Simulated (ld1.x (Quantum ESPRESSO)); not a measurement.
# Hg: PAW pseudisation with PBE, scalar-relativistic reference atom.

Input for ld1.x (Quantum ESPRESSO) 7.5:

```
&input
   title='Hg', zed=80., rel=1, dft='PBE', iswitch=3,
   config='[Xe] 4f14 5d10 5f-2 6s2 6p0',
   nld=4, rlderiv=2.70, eminld=-11.0, emaxld=5.0, deld=0.04
 /
 &inputp
   pseudotype=3, lpaw=.true., tm=.true., lloc=-1, rcloc=1.20,
   nlcc=.true., new_core_ps=.true., rcore=0.70,
   which_augfun='GAUSS', rmatch_augfun=1.10,
   file_pseudopw='Hg.UPF', file_wfcaegen='ae.wfc', file_wfcncgen='nc.wfc', file_beta='beta', file_chi='chi', file_wfcusgen='us.wfc'
 /
8
5S  1  0   2.00   0.00  1.15  1.40  0.0
6S  2  0   2.00   0.00  1.15  1.40  0.0
5P  2  1   6.00   0.00  1.40  1.75  0.0
6P  3  1   0.00   0.00  1.40  1.75  0.0
5D  3  2  10.00   0.00  1.85  2.50  0.0
5D  3  2   0.00   0.25  1.85  2.50  0.0
5F  4  3  -2.00  -0.10  1.55  1.95  0.0
5F  4  3  -2.00   0.80  1.55  1.95  0.0
 &test
   configts(1)='5s2 5p6 5d10 6s2 6p0'
 /
```

Command:

```bash
ld1.x < Hg.in > Hg.out
```

Resulting log (shortened: banner, matrices, multipoles, cross overlaps and the repeated all-electron block are left out):

```
Program LD1 v.7.5
     --------------------------- All-electron run ----------------------------

     Hg
     scalar relativistic calculation

     atomic number is 80.00
     dft =PBE   lsd =0 sic =0 latt =0  beta=0.20 tr2=1.0E-14
     Exchange-correlation= PBE
                           (   1   4   3   4   0   0   0)
     mesh =1279 r(mesh) =  98.78773 a.u. xmin = -7.00 dx = 0.01250
     1 Ry =  13.60569312 eV, c = 137.03599908

     n l     nl                  e(Ry)          e(Ha)          e(eV)
     1 0     1S 1( 2.00)     -6114.2189     -3057.1094    -83188.1858
     2 0     2S 1( 2.00)     -1083.6157      -541.8078    -14743.3425
     2 1     2P 1( 6.00)      -934.2430      -467.1215    -12711.0234
     3 0     3S 1( 2.00)      -257.1447      -128.5723     -3498.6314
     3 1     3P 1( 6.00)      -213.9981      -106.9990     -2911.5919
     4 0     4S 1( 2.00)       -56.5392       -28.2696      -769.2548
     4 1     4P 1( 6.00)       -42.3970       -21.1985      -576.8407
     3 2     3D 1(10.00)      -168.6586       -84.3293     -2294.7168
     5 0     5S 1( 2.00)        -8.6862        -4.3431      -118.1816
     5 1     5P 1( 6.00)        -4.8888        -2.4444       -66.5152
     4 2     4D 1(10.00)       -25.6322       -12.8161      -348.7442
     4 3     4F 1(14.00)        -7.0476        -3.5238       -95.8877
     5 2     5D 1(10.00)        -0.7247        -0.3624        -9.8601
     6 0     6S 1( 2.00)        -0.5010        -0.2505        -6.8165
     6 1     6P 1( 0.00)        -0.0769        -0.0384        -1.0459

     final scf error:  8.0E-15 reached in  36 iterations

     Etot =  -39245.432733 Ry,  -19622.716367 Ha, -533961.314250 eV

     Ekin =   44069.436886 Ry,   22034.718443 Ha,  599595.234369 eV
     Encl =  -97785.010459 Ry,  -48892.505229 Ha,-1330432.844334 eV
     Eh   =   15210.777881 Ry,    7605.388940 Ha,  206953.176010 eV
     Exc  =    -740.637041 Ry,    -370.318520 Ha,  -10076.880295 eV

     normalization and overlap integrals

     s(1S/1S) =  1.000000  <r> =   0.0166  <r2> =    0.0004  r(max) =   0.0102
     s(2S/2S) =  1.000000  <r> =   0.0699  <r2> =    0.0058  r(max) =   0.0589
     s(2P/2P) =  1.000000  <r> =   0.0633  <r2> =    0.0049  r(max) =   0.0488
     s(3S/3S) =  1.000000  <r> =   0.1806  <r2> =    0.0373  r(max) =   0.1662
     s(3P/3P) =  1.000000  <r> =   0.1821  <r2> =    0.0385  r(max) =   0.1662
     s(4S/4S) =  1.000000  <r> =   0.3992  <r2> =    0.1798  r(max) =   0.3746
     s(4P/4P) =  1.000000  <r> =   0.4254  <r2> =    0.2057  r(max) =   0.3938
     s(3D/3D) =  1.000000  <r> =   0.1650  <r2> =    0.0319  r(max) =   0.1361
     s(5S/5S) =  1.000000  <r> =   0.9014  <r2> =    0.9114  r(max) =   0.8232
     s(5P/5P) =  1.000000  <r> =   1.0396  <r2> =    1.2223  r(max) =   0.9328
     s(4D/4D) =  1.000000  <r> =   0.4489  <r2> =    0.2327  r(max) =   0.4037
     s(4F/4F) =  1.000000  <r> =   0.4825  <r2> =    0.2810  r(max) =   0.3653
     s(5D/5D) =  1.000000  <r> =   1.4992  <r2> =    2.6878  r(max) =   1.1682
     s(6S/6S) =  1.000000  <r> =   2.6974  <r2> =    8.3850  r(max) =   2.2100
     s(6P/6P) =  1.000000  <r> =   4.5917  <r2> =   25.5296  r(max) =   3.3383

     ------------------------ End of All-electron run ------------------------

     --------------------- Generating PAW atomic setup --------------------

      Generating local potential from pseudized AE potential:
      Matching radius rcloc =   1.2000

      Local pseudo, rcloc= 1.213 Estimated cut-off energy=    17.28 Ry

      Computing core charge for nlcc:

       r > 0.71 : true rho core
      Core charge pseudized with two Bessel functions
      Integrated core pseudo-charge :  33.34
      Wfc-us  5S rcutus= 1.409  Estimated cut-off energy=    27.89 Ry
      Wfc-us  6S rcutus= 1.409  Estimated cut-off energy=    55.51 Ry
      Wfc-us  5P rcutus= 1.765  Estimated cut-off energy=    28.02 Ry
      Wfc-us  6P rcutus= 1.765  Estimated cut-off energy=    51.98 Ry
      Wfc-us  5D rcutus= 2.504  Estimated cut-off energy=    19.15 Ry
      Wfc-us  5D rcutus= 2.504  Estimated cut-off energy=    33.32 Ry
      Wfc-us  5F rcutus= 1.950  Estimated cut-off energy=    36.87 Ry
      Wfc-us  5F rcutus= 1.950  Estimated cut-off energy=    37.66 Ry

     Required augmentation: GAUSS   radius:    1.100000
     Message from routine us2paw:
     GAUSS augmentation functions are ususally harder than BESSEL; use BESSEL instead unless you have discontinuity in local potential

     Estimated PAW energy =-1011.313553 Ryd

     ------------------- End of pseudopotential generation -------------------

     Computing logarithmic derivative in   2.71622
     Computing logarithmic derivative in   2.71622
     Computing the partial wave expansion
     R is outside the sphere for l=    0 j= 0.00
     R is outside the sphere for l=    0 j= 0.00
     R is outside the sphere for l=    1 j= 0.00
     R is outside the sphere for l=    1 j= 0.00
     R is outside the sphere for l=    2 j= 0.00
     R is outside the sphere for l=    2 j= 0.00
     R is outside the sphere for l=    3 j= 0.00
     R is outside the sphere for l=    3 j= 0.00

     ---------------------- Testing the pseudopotential ----------------------

     Hg
     scalar relativistic calculation

     atomic number is 80.00   valence charge is 20.00
     dft = SLA  PW   PBX  PBC   lsd =0 sic =0 latt =0  beta=0.20 tr2=1.0E-14
     mesh =1279 r(mesh) =  98.78773 xmin = -7.00 dx = 0.01250

     n l     nl             e AE (Ry)        e PS (Ry)    De AE-PS (Ry)
     1 0     5S   1( 2.00)       -8.68619       -8.68665        0.00046
     2 1     5P   1( 6.00)       -4.88878       -4.88911        0.00033
     3 2     5D   1(10.00)       -0.72470       -0.72482        0.00011
     2 0     6S   1( 2.00)       -0.50100       -0.50101        0.00001
     3 1     6P   1( 0.00)       -0.07687       -0.07688        0.00000

     eps = 9.4E-15  iter = 30

     Etot =  -39245.432733 Ry,  -19622.716367 Ha, -533961.314250 eV
     Etotps = -1011.313536 Ry,    -505.656768 Ha,  -13759.621624 eV

     Ekin =     512.737914 Ry,     256.368957 Ha,    6976.154713 eV
     Encl =   -1046.240900 Ry,    -523.120450 Ha,  -14234.832625 eV
     Ehrt =     262.824538 Ry,     131.412269 Ha,    3575.910007 eV
     Ecxc =    -740.635088 Ry,    -370.317544 Ha,  -10076.853719 eV
     (Ecc =    -160.252734 Ry,     -80.126367 Ha,   -2180.349526 eV)

     ---------------------- End of pseudopotential test ----------------------
```

The ghost test of this file was not conclusive. Its overlap operator is not positive definite in a basis up to 400 Ry (lowest eigenvalue s -0.26, p -0.15, d -6.27), so the file is unfit for use: the generalised eigenproblem breaks down once the basis is large enough, and its test numbers describe a broken file.

Generation and configuration tests took about 1.8 s on one core of a shared server CPU.

Transferability test of the new file with ld1.x, input:

```
&input
   title='Hg', zed=80., rel=1, dft='PBE', iswitch=2,
   config='[Xe] 4f14 5d10 5f-2 6s2 6p0'
 /
 &test
   file_pseudo='Hg.UPF', nconf=8,
   configts(1)='5s2 5p6 5d10 6s2 6p0',
   configts(2)='5s2 5p6 5d10 6s1 6p0',
   configts(3)='5s2 5p6 5d10 6s0 6p0',
   configts(4)='5s2 5p6 5d9 6s0 6p0',
   configts(5)='5s2 5p5 5d10 6s2 6p0',
   configts(6)='5s2 5p6 5d9 6s2 6p0',
   configts(7)='5s2 5p6 5d10 6s0 6p2',
   configts(8)='5s1 5p6 5d10 6s2 6p0'
 /
```

```bash
ld1.x < Hg.test.in > Hg.test.out
```

Pseudopotential blocks of its output, shortened (energy terms left out):

```
     ---------------------- Testing the pseudopotential ----------------------

     n l     nl             e AE (Ry)        e PS (Ry)    De AE-PS (Ry)
     1 0     5S   1( 2.00)       -8.68619       -8.68665        0.00046
     2 1     5P   1( 6.00)       -4.88878       -4.88911        0.00033
     3 2     5D   1(10.00)       -0.72470       -0.72482        0.00011
     2 0     6S   1( 2.00)       -0.50100       -0.50101        0.00001
     3 1     6P   1( 0.00)       -0.07687       -0.07688        0.00000

     eps = 4.9E-16  iter = 27

     Etot =  -39245.432733 Ry,  -19622.716367 Ha, -533961.314251 eV
     Etotps = -1011.313536 Ry,    -505.656768 Ha,  -13759.621625 eV

     ---------------------- End of pseudopotential test ----------------------
```

The test run then stopped with an error in normalize: “negative norm?”.
